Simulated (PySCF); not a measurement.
Calculation: PBE-D3(BJ)/def2-TZVP in PySCF 2.14.0. All species are isolated molecules in the gas phase. One relaxed conformer stands for a flexible species; it need not be the lowest. Delta-SCF ions had no search for a lower state. Excitations are Tamm–Dancoff values on a coarser integration grid. The basis has no diffuse functions, so Rydberg states are missing or too high.

Reference species (SMILES): `O=C1CC1` (neutral, multiplicity 1).

| Quantity | Result |
|---|---|
| T1 excitation (TDA) | 3.01 eV |
| HOMO | -5.53 eV |
| vertical ionisation energy (Delta-SCF) | 9.27 eV |
| HOMO–LUMO gap | 3.36 eV |

Changed species: `C1C(C=1)O` (H–O–C–C torsion 114°).

Task: Predict the effect on the T1 excitation (TDA), HOMO, vertical ionisation energy (Delta-SCF) and HOMO–LUMO gap.

Result: the T1 excitation (TDA) rises by 1.47 eV, to 4.48 eV; the HOMO falls by 0.28 eV, to -5.81 eV; the vertical ionisation energy (Delta-SCF) increases by 0.25 eV, to 9.52 eV; the HOMO–LUMO gap rises by 1.35 eV, to 4.71 eV.
